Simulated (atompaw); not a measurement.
LDA (PW92) PAW (atompaw) dataset for O, scalar-relativistic all-electron reference.

```json
{
 "Element": "oxygen (O)",
 "Generator": "atompaw 4.2.0.5",
 "Type": "PAW",
 "Functional": "LDA (PW92)",
 "Relativity": "scalar-relativistic",
 "Frozen core": "[He]",
 "Valence charge": "6",
 "Reference configuration": "2s2 2p2 (charge +2)",
 "Partial waves": "2s (bound): rc 1.55 bohr; 2s channel at -0.2 Ry: rc 0.75 bohr; 2p (bound): rc 1.55 bohr; 2p channel at -2.4 Ry: rc 1.55 bohr; 3d channel at 0.15 Ry: rc 1.25 bohr",
 "Local potential": "troulliermartins scheme with l = 3 at -0.5 Ry, radius 1.20 bohr",
 "Core correction": "smooth core density matched at 1.25 bohr",
 "Augmentation charge": "sinc compensation charge, radius 1.40 bohr; PAW radius 1.55 bohr; waves and projectors: modrrkj vanderbiltortho"
}
```

Task: Is a potential produced?

Result: No. atompaw 4.2.0.5 stopped with "atompaw: The overlap operator has at least one negative eigenvalue!": the overlap operator built from these waves and projectors is not positive definite.

The atompaw run behind this lasted 0.27 s of wall time on one thread (processor not recorded).
